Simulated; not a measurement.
A set of 12 reactions (ligand exchange), with CCSD(T)/CBS values in kJ/mol:

```json
{"reaction": "`C=CCN[SiH3]` + `[OH][In]([F])[F]` → `[F][In]([F])[O][SiH3]` + `C=CCN`", "ΔE": "-46.1"}
{"reaction": "`CN[BH][GeH3]` + `OC(O)F` → `OC(F)[O][GeH3]` + `BNC`", "ΔE": "-35.5"}
{"reaction": "`C#CCC[SiH3]` + `[NH2][Al]([NH2])[F]` → `[NH2][Al]([F])[NH][SiH3]` + `C#CCC`", "ΔE": "-67.8"}
{"reaction": "`FB(F)Br` + HCl → `FB(F)Cl` + HBr", "ΔE": "-9.7"}
{"reaction": "`O[Si](F)([SiH3])S` + `[OH][Sc]([OH])[OH]` → `[OH][Sc]([OH])[O][SiH3]` + `O[SiH](F)S`", "ΔE": "-122.1"}
{"reaction": "`CN(C)[SiH](C)C` + `BN[SiH2]C` → `BN([SiH2]C)[SiH](C)C` + `CNC`", "ΔE": "-4.9"}
{"reaction": "`O[SiH](F)[NH][GeH3]` + H₂Se → `[GeH3][SeH]` + `N[SiH](O)F`", "ΔE": "-47.1"}
{"reaction": "`C/N=C(\\C)[SiH3]` + `[OH][SnH2][Cl]` → `[SiH3][O][SnH2][Cl]` + `C/C=N/C`", "ΔE": "-129.6"}
{"reaction": "`CC(C)BO` + CH₃SH → `CSBO` + `CCC`", "ΔE": "-78.8"}
{"reaction": "`[SiH3]C#[C][GeH3]` + `B/C=C/O` → `B/C=C/O[SiH3]` + `C#[C][GeH3]`", "ΔE": "-35.0"}
{"reaction": "`C#C[SiH2]CC` + `[SiH3]S` → `C#C[SiH2]S[SiH3]` + `CC`", "ΔE": "-71.2"}
{"reaction": "`B[SiH2]N[SiH2]F` + `O=CO` → `O=CO[SiH2]F` + `B[SiH2]N`", "ΔE": "-17.7"}
```

Computed with an electronic-structure code on PBE0-D4/def2-TZVP structures; ΔE is electronic, products minus reactants. CBS: MP2 limit from def2 TZ/QZ plus the TZ coupled-cluster correction, frozen cores. This one scheme is used for every species. Double bonds are as drawn, so ΔE can hold a change between cis and trans. DFT in def2-TZVPP. B3LYP here is the variant with VWN-RPA as its local correlation; programs differ in this. def2 core potentials past Kr. For Br, Ge, In, Sc, Se, Sn outer-core shells are correlated without core-valence functions, which leaves a few kJ/mol of doubt a bond. Scalar relativity is left out up to krypton. Each species was taken in one conformer, which may not be the lowest.

Give the mean, mean absolute and largest difference (level minus CCSD(T)/CBS, kJ/mol) for: PBE-D4, r2SCAN-D4, B3LYP-D4, ωB97M-V, PBE, r2SCAN, PBE0, HF/def2-TZVPP, SCS-MP2/def2-TZVPP, CCSD(T)/def2-TZVPP, MP2/def2-QZVPP, SCS-MP2/def2-QZVPP, HF/CBS(def2), CCSD/CBS(def2). (Estimate.)

Computed: 
```
             level   mean  mean absolute  largest
            PBE-D4    7.8           10.7     31.3
         r2SCAN-D4    1.2            4.6      9.0
          B3LYP-D4    0.0            2.8      7.4
           ωB97M-V    0.8            2.6     -6.2
               PBE    7.0           10.5     28.1
            r2SCAN    0.9            4.5      8.2
              PBE0    3.8            7.1     17.8
     HF/def2-TZVPP  -12.5           13.9    -30.3
SCS-MP2/def2-TZVPP   -3.5            4.5    -13.4
CCSD(T)/def2-TZVPP    0.1            1.6      4.3
    MP2/def2-QZVPP   -1.9            2.5     -7.6
SCS-MP2/def2-QZVPP   -3.8            4.4    -12.7
      HF/CBS(def2)  -13.5           14.9    -32.6
    CCSD/CBS(def2)   -1.4            2.1     -4.8
```

The largest T1 diagnostic in the set is 0.018, for `[OH][In]([F])[F]` (customary mark 0.02).

CCSD(T)/CBS is a level of theory with its own doubt, and the functionals carry their triple-zeta basis error, so these figures describe this set and don't rank the functionals.

Wall times of runs on species here (2 to 21 atoms): PBE-D4/def2-TZVPP single point (48 runs), 0.25 to 9.5 s each on 2 to 4 threads, plus one NVIDIA H100 GPU for 2 of the runs; B3LYP-D4/def2-TZVPP single point (48 runs), 0.25 to 11 s each on 2 to 4 threads, plus one NVIDIA H100 GPU for 2 of the runs; B97M-V/def2-TZVPP single point (38 runs), 0.7 to 14 s each on 2 to 4 threads, plus one NVIDIA H100 GPU for 2 of the runs; CCSD(T)/def2-QZVPP single point (10 runs), 0.95 s to 8 min each on 2 to 4 threads, plus one NVIDIA H100 GPU for 4 of the runs; PBE0-D4/def2-TZVP relaxation (48 runs), 0.65 s to 2.6 min each on 2 to 4 threads, plus one NVIDIA H100 GPU for 3 of the runs; PBE0-D4/def2-TZVP vibrational analysis (36 runs), 1.5 s to 4.2 min each on 2 to 4 threads, plus one NVIDIA H100 GPU for one of the runs. They ran on various AMD EPYC, Arm Neoverse and Intel Xeon processors (where recorded). Some hosts and some GPUs were shared, and the program was a development build.
